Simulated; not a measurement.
All-electron atom: Rg0.5+ in [Hg] 5f14 6p5.5 6d10 7s1 (fractional occupations, a model configuration).

Method: scalar-relativistic Kohn-Sham, PBEsol, spin-unpolarised, spherical densities, finite nucleus; Fermi nuclear charge, rms radius 6.05 fm (estimated from 0.836 A^(1/3) + 0.57 fm); computed with a radial shooting solver on a logarithmic mesh with Libxc functionals.

Energy parts (eV):
| part | energy |
|---|---|
| total | -1245462.72 |
| kinetic | 1634861.56 |
| electron-nucleus | -3307150.39 |
| Hartree | 444804.20 |
| exchange-correlation | -17978.09 |

Orbitals (lengths in bohr, moments of r in powers of bohr; <r^-3> diverges for s and p1/2):
orbital  occ.  eigenvalue (eV)      <r^2>       <r>  <r^-3>
1s          2        -187428.9  0.0001453  0.009985       -
2s          2        -37981.93   0.002115   0.04191       -
2p          6        -28735.50   0.002181   0.04206  111100
3s          2        -10151.08    0.01375    0.1093       -
3p          6        -7680.902    0.01640    0.1187   29120
3d         10        -6149.417    0.01400    0.1095    2591
4s          2        -2881.330    0.06147    0.2333       -
4p          6        -2081.721    0.07748    0.2612    8417
4d         10        -1499.012    0.08359    0.2698   705.4
4f         14        -953.6342    0.07578    0.2564   165.5
5s          2        -739.2060     0.2379    0.4613       -
5p          6        -473.6960     0.3188    0.5331    2388
5d         10        -262.6525     0.4112    0.6026   175.8
6s          2        -132.1348      1.004    0.9493       -
5f         14         -69.4642     0.6194    0.7290   29.35
6p        5.5         -62.0465      1.597     1.194   462.7
7s          1         -12.7144      6.866     2.465       -
6d         10         -11.5109      3.743     1.789   17.98

The highest occupied level is 6d at -11.511 eV. Summed over all electrons, <r^2> = 73.03 bohr^2, which gives a Langevin (diamagnetic) susceptibility term of -57.8 x 10^-6 cm^3/mol. The electron density at the nucleus is 3.691e+07 e/bohr^3 (large components only). The density falls to 0.001 e/bohr^3 at r = 4.17 bohr.

The calculation behind this took 0.24 s of wall time on one thread (processor not recorded).
